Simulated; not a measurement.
The numbers below are computed, except where a source is named.
The astatine ion At2+ inside a hard spherical wall (all orbitals vanish at R), configuration held at [Hg] 6p3 and not refilled when levels cross. Level of theory: scalar-relativistic Kohn-Sham, r2SCAN, spin-polarised, spherical densities, finite nucleus; open shells are filled with parallel spins first (spin-orbit coupling, left out, can overturn this in heavy ions); meta-GGA in the generalised Kohn-Sham scheme; Fermi nuclear charge, rms radius 5.5391 fm (a radial shooting solver on a logarithmic mesh with Libxc functionals). Eigenvalues in eV for spin up, with the zero of energy where the potential of the charges vanishes at infinity; a dash marks a level that is unbound or too diffuse for the functional's potential to be trusted. A positive occupied level is held by the wall or, in an anion where self-interaction has pushed it up, behind a barrier. The pressure on the wall is -dE/dV.

R (bohr)  E (hartree)  kinetic (hartree)    e(5p)    e(5d)    e(6s)    e(6p)  e(7s, empty)  e(6d, empty)  pressure (GPa)
free      -22861.6667          26101.781  -138.67  -59.704  -38.924  -24.522       -10.231        -9.858               0
20        -22861.6667          26101.781  -138.67  -59.704  -38.924  -24.522       -10.231        -9.858        < 0.0001
15        -22861.6667          26101.781  -138.67  -59.704  -38.924  -24.522       -10.231        -9.858        < 0.0001
12        -22861.6667          26101.781  -138.67  -59.704  -38.924  -24.522       -10.229        -9.857        < 0.0001
10        -22861.6667          26101.781  -138.67  -59.704  -38.924  -24.522       -10.204        -9.850        < 0.0001
2.5       -22857.0345          26124.183  -117.72  -40.025  -12.366   13.816        121.08        56.194            3940
2         -22846.1890          26168.408  -94.034  -14.979   36.129   76.796        272.92        139.23           23400

Time and hardware: 7 timed runs behind this took 0.32 to 0.37 s of wall time each (median 0.35 s), on one thread (processor not recorded).
